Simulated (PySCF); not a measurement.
## Substituent chemical shifts

Parent skeleton `[CH2:1]1[CH2:2][S:3][SiH2:4][O:5]1`; one hydrogen on atom 2 is replaced by X. Hydrogens on one atom are averaged.

Single conformer, no solvent model, non-relativistic Hamiltonian. Shieldings: GIAO PBE0/pcSseg-1; structure optimised with GFN2-xTB; PySCF 2.14.

Referencing at the same level of theory: $^{13}$C, $^{29}$Si, $^{1}$H vs TMS; $^{33}$S vs CS2; $^{17}$O against H2O.

Parent (X = H): C1 70.8, C2 36.8, S3 -171.8, Si4 4.0, O5 38.7, H(C1) 4.11, H(C2) 2.90, H(Si4) 5.48 ppm. Effects are Δδ = δ(X) − δ(H), positive for deshielding.

(1) Give Δδ (ppm) for X = cPr, allyl, SO3H, tBu, OSiH3, iPr, CH2OCH3, OCOCH3, COCH3.

(2) Which position responds most, and to which substituents?

## Answers

(1) 
```csv
X,SMILES,C1,C2,S3,Si4,O5,H(C1),H(C2),H(Si4)
cPr,C1CC1[C@@H]1CO[SiH2]S1,+5.1,+24.8,+56.8,-1.2,-6.4,+0.12,-0.73,+0.07
allyl,C=CC[C@@H]1CO[SiH2]S1,+2.7,+16.1,+28.5,+1.7,+1.4,-0.16,+0.87,+0.04
SO3H,O=S(=O)(O)[C@@H]1CO[SiH2]S1,-0.9,+39.1,+42.6,+0.6,-9.2,+0.56,+1.41,+0.09
tBu,CC(C)(C)[C@@H]1CO[SiH2]S1,+0.9,+29.3,+25.8,+2.0,+0.5,-0.12,+0.52,+0.10
OSiH3,[SiH3]O[C@H]1CO[SiH2]S1,+5.0,+51.0,+54.1,+4.5,-8.0,-0.07,+3.04,+0.20
iPr,CC(C)[C@@H]1CO[SiH2]S1,+4.1,+25.7,+46.3,+2.6,+5.3,-0.15,+0.19,+0.09
CH2OCH3,COC[C@@H]1CO[SiH2]S1,+4.2,+11.8,+19.5,+1.3,+3.5,-0.03,+1.08,+0.04
OCOCH3,CC(=O)O[C@@H]1CO[SiH2]S1,+7.8,+46.0,+80.4,+1.3,-11.5,+0.09,+3.80,+0.19
COCH3,CC(=O)[C@@H]1CO[SiH2]S1,-0.7,+18.6,+64.9,-3.7,-3.5,+0.20,+0.68,-0.17
```

(2) S3: from +19.5 ppm with CH2OCH3 to +80.4 ppm with OCOCH3.

Experimental scales use liquid or dissolved standards, which lie at an offset from isolated H2O (liquid H2O: subtract about 36 ppm).

Timing: 10 timed runs behind this (PBE0/pcSseg-1 NMR shielding; inputs of 11 to 23 atoms) took 16 s to 1.9 min of wall time each (median 73 s), on one thread of Arm Neoverse N1 or Arm Neoverse V1. The hosts were shared with other jobs, which can slow a run.
